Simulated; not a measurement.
CH3Cl2Sn, SMILES [CH3][Sn+]([Cl])[Cl], charge +1.

Geometry optimised at B3LYP-D3(BJ)/def2-SVP. The multiplicity is an assumed one; no other spin state was optimised. The isomer is the one that the SMILES or the coordinates give; other isomers of the formula were not compared. The def2 effective core potentials stand for the cores of Sn; spin–orbit coupling is left out.

Two levels are set side by side: PBE/def2-SVPD and CAM-B3LYP/def2-SVPD. Energy differences of separate SCF runs at the same geometry; the states with an electron removed or added have multiplicity 2 and 2. Differences are taken from unrounded values.

| quantity | CAM-B3LYP | PBE | PBE minus CAM-B3LYP |
|---|---|---|---|
| vertical ionisation energy (eV) | 16.76 | 16.10 | -0.65 |
| vertical electron affinity (eV) | 6.60 | 6.55 | -0.05 |
| vertical singlet–triplet gap (eV) | 4.34 | 3.82 | -0.52 |
